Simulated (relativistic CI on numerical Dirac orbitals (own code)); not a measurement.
**Radial parameters of Cf⁷⁸⁺**

Calculated at this level of theory: Dirac-Coulomb-Breit CI, KLI orbitals optimised for each configuration, a model potential for QED, unscaled Slater integrals (own radial code, finite nucleus).

Slater integrals F^k, G^k are unscaled and averaged over j, outside the closed core [Ne]; ζ comes from projecting the Hamiltonian with its Breit term on Σ l·s of the shell.

- 3s2 3p6 3d2: F^2(3d,3d) = 866880, F^4(3d,3d) = 560580, ζ(3d) = 904220 cm⁻¹; <r>(3d) = 0.1181, <r^2>(3d) = 0.01612 (bohr units).
- 3s2 3p5 3d3: ζ(3p) = 7.4252e+06, F^2(3d,3d) = 866220, F^4(3d,3d) = 560140, F^2(3p,3d) = 749390, G^1(3p,3d) = 790000, G^3(3p,3d) = 527990, ζ(3d) = 899600 cm⁻¹; <r>(3p) = 0.1299, <r^2>(3p) = 0.01971, <r>(3d) = 0.1181, <r^2>(3d) = 0.01614 (bohr units).
- 3s 3p6 3d3: F^2(3d,3d) = 866070, F^4(3d,3d) = 560030, G^2(3s,3d) = 646550, ζ(3d) = 902850 cm⁻¹; <r>(3s) = 0.1276, <r^2>(3s) = 0.01875, <r>(3d) = 0.1182, <r^2>(3d) = 0.01614 (bohr units).

**Question.** Give the Racah parameters of the d shell in 3s2 3p6 3d2.

**Answer.** B = F²/49 − 5F⁴/441 = 11336 cm⁻¹ and C = 35F⁴/441 = 44491 cm⁻¹.

Averages of the first 10 configurations, taken without configuration mixing, which lowers the lowest level and can move excited configurations by several eV; other configurations of the list can lie among them:

```json
{"Configuration": "3s2 3p6 3d2", "Parity": "even", "States": "45", "Average energy above the lowest level (eV)": "345.4"}
{"Configuration": "3s2 3p5 3d3", "Parity": "odd", "States": "720", "Average energy above the lowest level (eV)": "1387.8"}
{"Configuration": "3s 3p6 3d3", "Parity": "even", "States": "240", "Average energy above the lowest level (eV)": "2664.4"}
{"Configuration": "3s2 3p6 3d 4s", "Parity": "even", "States": "20", "Average energy above the lowest level (eV)": "4132.1"}
{"Configuration": "3s2 3p6 3d 4p", "Parity": "odd", "States": "60", "Average energy above the lowest level (eV)": "4626.5"}
{"Configuration": "3s2 3p6 3d 4d", "Parity": "even", "States": "100", "Average energy above the lowest level (eV)": "5048.0"}
{"Configuration": "3s2 3p5 3d2 4s", "Parity": "odd", "States": "540", "Average energy above the lowest level (eV)": "5160.8"}
{"Configuration": "3s2 3p6 3d 4f", "Parity": "odd", "States": "140", "Average energy above the lowest level (eV)": "5272.7"}
{"Configuration": "3s2 3p5 3d2 4p", "Parity": "even", "States": "1620", "Average energy above the lowest level (eV)": "5655.6"}
{"Configuration": "3s2 3p6 4s2", "Parity": "even", "States": "1", "Average energy above the lowest level (eV)": "7974.6"}
```

The calculation behind this needed 1.7 s of wall time on one thread of Arm Neoverse N1. The host was shared with other jobs, which can slow a run.
